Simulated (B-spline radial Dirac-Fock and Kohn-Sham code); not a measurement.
# Rf²⁹⁺: eigenvalues, ΔSCF and the reference

System: the Rf²⁹⁺ ion in the configuration 1s2 2s2 2p6 3s2 3p6 3d10 4s2 4p6 4d10 4f14 5s2 5p6 5d7 (predicted ground configuration).

The density-functional columns are spherical, spin-unpolarised Dirac-Kohn-Sham results without Breit or QED terms: −ε is minus the orbital energy of the initial state and ΔSCF the difference of two total energies. The reference in the last column comes from Dirac-Fock energy differences between relaxed states, corrected for Breit and QED terms. All numbers are from a radial B-spline solver, in eV; a selection of levels is shown. For the 1s level of heavy atoms much of the gap between ΔSCF and the reference is the Breit and QED part, -1144.9 eV here; for other levels the error of the functional can be larger.

```csv
level,LDA −ε,LDA ΔSCF,Dirac-Fock
K (1s),157835.2,158808.3,157647.7
L1 (2s),31630.8,31834.0,31825.8
L2 (2p1/2),30730.3,30998.4,30821.3
L3 (2p3/2),23546.5,23738.6,23720.5
M1 (3s),8891.0,8962.1,9036.6
M2 (3p1/2),8462.9,8539.9,8576.3
M3 (3p3/2),6753.4,6817.9,6873.6
M5 (3d5/2),5761.5,5833.6,5859.7
N1 (4s),2998.4,3035.5,3090.8
N2 (4p1/2),2795.3,2832.9,2874.4
N3 (4p3/2),2317.5,2351.1,2394.9
N5 (4d5/2),1914.5,1947.8,1974.9
N6 (4f5/2),1495.1,1530.7,1532.6
N7 (4f7/2),1471.1,1506.2,1509.3
O1 (5s),1277.7,1299.5,1312.8
O2 (5p1/2),1188.3,1209.8,1214.3
O3 (5p3/2),1043.1,1062.5,1070.3
"O4,5 (5d)",892.0,910.5,908.5
```

Values without a named source are computed, but for edge energies of neutral atoms, which are taken from tables.
